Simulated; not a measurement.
Species: Sg3+. Configuration: [Rn] 5f14 6d3. Calculated with a radial shooting solver on a logarithmic mesh with Libxc functionals: Dirac Kohn-Sham, PBE, spin-unpolarised, spherical densities, finite nucleus; open shells are shared between the two j in proportion to 2j + 1; Fermi nuclear charge, rms radius 5.97 fm (estimated from 0.836 A^(1/3) + 0.57 fm).

Unscreened Slater integrals over Kohn-Sham orbitals (hartree). Large and small components are both included.

integral,value
"F0(6d5/2,6d5/2)",0.44517
"F2(6d5/2,6d5/2)",0.23883
"F4(6d5/2,6d5/2)",0.15982
"F0(6d5/2,6d3/2)",0.45673
"F2(6d5/2,6d3/2)",0.24426
"G2(6d5/2,6d3/2)",0.24335
"G4(6d5/2,6d3/2)",0.16293
"F0(6d5/2,5f7/2)",0.55472
"F2(6d5/2,5f7/2)",0.16403
"F4(6d5/2,5f7/2)",0.082009
"G1(6d5/2,5f7/2)",0.066572
"G3(6d5/2,5f7/2)",0.055712
"G5(6d5/2,5f7/2)",0.043687
"F0(6d5/2,5f5/2)",0.55645
"F2(6d5/2,5f5/2)",0.15975
"F4(6d5/2,5f5/2)",0.078677
"G1(6d5/2,5f5/2)",0.060481
"G3(6d5/2,5f5/2)",0.051749
"G5(6d5/2,5f5/2)",0.040877
"F0(6d3/2,6d3/2)",0.46951
"F2(6d3/2,6d3/2)",0.25160
"F0(6d3/2,5f7/2)",0.58164
"F2(6d3/2,5f7/2)",0.18223
"G3(6d3/2,5f7/2)",0.066522
"G5(6d3/2,5f7/2)",0.051694
"F0(6d3/2,5f5/2)",0.58364
"F2(6d3/2,5f5/2)",0.17772
"G1(6d3/2,5f5/2)",0.074689
"G3(6d3/2,5f5/2)",0.061939
"F0(5f7/2,5f7/2)",1.0369
"F2(5f7/2,5f7/2)",0.52128
"F4(5f7/2,5f7/2)",0.34392
"F6(5f7/2,5f7/2)",0.25404
"F0(5f7/2,5f5/2)",1.0505
"F2(5f7/2,5f5/2)",0.52817
"F4(5f7/2,5f5/2)",0.34860
"G2(5f7/2,5f5/2)",0.52692
"G4(5f7/2,5f5/2)",0.34792
"G6(5f7/2,5f5/2)",0.25710
"F0(5f5/2,5f5/2)",1.0648
"F2(5f5/2,5f5/2)",0.53582
"F4(5f5/2,5f5/2)",0.35394

The run behind this needed 0.27 s (wall time) on one thread (processor not recorded).
